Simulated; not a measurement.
Reactions of C2H8AlGa (`[CH3][AlH][CH2][GaH2]`).

Computed with an electronic-structure code on PBE0-D4/def2-TZVP structures; ΔE is electronic, products minus reactants. CCSD(T)/CBS adds triple-zeta CCSD(T) − MP2 to the extrapolated MP2 energy (def2 sets, frozen cores). This one scheme is used for every species. def2 core potentials past Kr. For Ga, Se, Te outer-core shells are correlated without core-valence functions, which leaves a few kJ/mol of doubt a bond. Scalar relativity is left out up to krypton. One conformer a species, not always the lowest.

Problem. Order these by ΔE at CCSD(T)/CBS, lowest first. (An estimate is asked.)
A. `[CH3][AlH][CH2][GaH2]` + CH₃OH → `CO[CH2][AlH][CH3]` + `[GaH3]`
B. `[CH3][AlH][CH2][GaH2]` + `N#CO` → `N#C[O][GaH2]` + `[CH3][AlH][CH3]`
C. `[CH3][AlH][CH2][GaH2]` + `NC[SiH3]` → `[CH3][AlH][NH]C[SiH3]` + `[CH3][GaH2]`
D. `[CH3][AlH][CH2][GaH2]` + `OC(O)[SeH]` → `COC(O)[SeH]` + `[AlH2][CH2][GaH2]`
E. `[CH3][AlH][CH2][GaH2]` + `B1CN1` → `[GaH2][N]1BC1` + `[CH3][AlH][CH3]`
F. `[CH3][AlH][CH2][GaH2]` + `C[SeH]` → `C[Se][GaH2]` + `[CH3][AlH][CH3]`
G. `[CH3][AlH][CH2][GaH2]` + `[SiH3][TeH]` → `[CH3][AlH][Te][SiH3]` + `[CH3][GaH2]`
H. `[CH3][AlH][CH2][GaH2]` + `C1=NC1` → `[GaH2][C]1=NC1` + `[CH3][AlH][CH3]`

Solution. G (-109.5 kJ/mol), F (-98.9 kJ/mol), B (-85.7 kJ/mol), C (-73.8 kJ/mol), E (-52.5 kJ/mol), H (-2.1 kJ/mol), D (+85.9 kJ/mol), A (+128.4 kJ/mol).

Largest T1 diagnostic: 0.015, for `N#C[O][GaH2]`.

Wall times of runs on species here: PBE0-D4/def2-TZVP vibrational analysis (20 runs), 14 s to 3.9 min each. They ran on 2 to 4 threads of various AMD EPYC, Arm Neoverse and Intel Xeon processors (where recorded), plus one NVIDIA H100 GPU for one of the runs. Some shared hosts and GPUs; development build.
